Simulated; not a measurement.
Consider the ligand exchange at the Si–C bond: `FC[SiH]([SiH3])Cl` + `C=N` → `C=N[SiH]([SiH3])Cl` + `CF`.

Isolated molecules relaxed with PBE0-D4/def2-TZVP; ΔE leaves out vibrations. CCSD(T)/CBS is the MP2 limit (def2-TZVPP, def2-QZVPP) plus CCSD(T) − MP2 in def2-TZVPP, frozen cores. This one scheme is used for every species. Each species was taken in one conformer, which may not be the lowest.

`FC[SiH]([SiH3])Cl`:

Cartesian coordinates in Å:
```
F -1.286 1.061 -1.595
C -1.640 0.297 -0.488
Si -0.208 0.311 0.754
Si 1.780 -0.467 -0.202
Cl -0.776 -0.958 2.283
H -1.861 -0.722 -0.823
H -2.552 0.718 -0.051
H -0.059 1.672 1.329
H 2.821 -0.579 0.852
H 1.538 -1.806 -0.802
H 2.242 0.473 -1.256
```

`C=N`:

Cartesian coordinates in Å:
```
C -0.269 0.262 -0.105
N 0.923 -0.117 0.053
H -1.155 -0.341 0.126
H -0.456 1.262 -0.501
H 0.958 -1.066 0.428
```

`C=N[SiH]([SiH3])Cl`:

```xyz
11

C    -2.160    0.574    0.677
N    -0.988    0.264    1.012
Si    0.086   -0.839    0.234
Si    1.915    0.369   -0.579
Cl   -0.797   -1.822   -1.368
H    -2.719    1.315    1.258
H    -2.684    0.139   -0.186
H     0.445   -1.876    1.230
H     2.851   -0.557   -1.268
H     1.425    1.385   -1.547
H     2.627    1.048    0.536
```

`CF`:

```xyz
5

C    -0.024    0.051   -0.023
F     0.529   -1.098    0.496
H     0.777    0.735   -0.310
H    -0.657    0.517    0.736
H    -0.625   -0.206   -0.899
```

```tsv
species	CCSD(T)/CBS(def2) energy (Eh)
`FC[SiH]([SiH3])Cl`	-1179.42180
`C=N`	-94.52360
`C=N[SiH]([SiH3])Cl`	-1134.33675
`CF`	-139.63461
```

Problem. Work out ΔE.

Solution. ΔE = (-1134.33675) + (-139.63461) − (-1179.42180) − (-94.52360) = -0.02596 Eh = -68.2 kJ/mol.

Largest T1 diagnostic among the species: 0.013.

Wall-clock times of runs on species here (5 to 11 atoms): PBE0-D4/def2-TZVPP single point (4 runs), 0.55 to 3.9 s each on 2 to 4 threads; PBE0-D4/def2-TZVP relaxation (4 runs), 4.2 to 38 s each on 2 to 4 threads; MP2/def2-QZVPP single point (2 runs), 8 to 26 s each on 4 threads; CCSD(T)/def2-TZVPP single point (4 runs), 1.5 s to 2.7 min each on 2 to 4 threads. They ran on AMD EPYC 9R45 or Arm Neoverse V1 (where recorded). Some hosts were shared with other jobs. The program was a development build.
